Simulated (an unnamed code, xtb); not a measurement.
Molecule: AgF, charge 0, multiplicity 1. SMILES: [F][Ag]

Atoms: Ag1, F2. Bonds: Ag1-F2.

Optimised bond lengths (Å) and angles (degrees) at several levels: GFN-FF with xtb; GFN1-xTB with xtb; HF/def2-TZVP with the unnamed code; B3LYP-D3(BJ)/def2-TZVP with the unnamed code; wB97X-V/def2-TZVP with the unnamed code. The GFN1-xTB optimisation started from the B3LYP-D3(BJ)/def2-TZVP geometry and stopped without moving the atoms, so its value is that starting length, not an independent match.

```json
[
 {"coordinate": "Ag1-F2", "GFN-FF": "1.870", "GFN1-xTB": "1.997", "HF/def2-TZVP": "2.031", "B3LYP-D3(BJ)/def2-TZVP": "1.997", "wB97X-V/def2-TZVP": "1.991"}
]
```
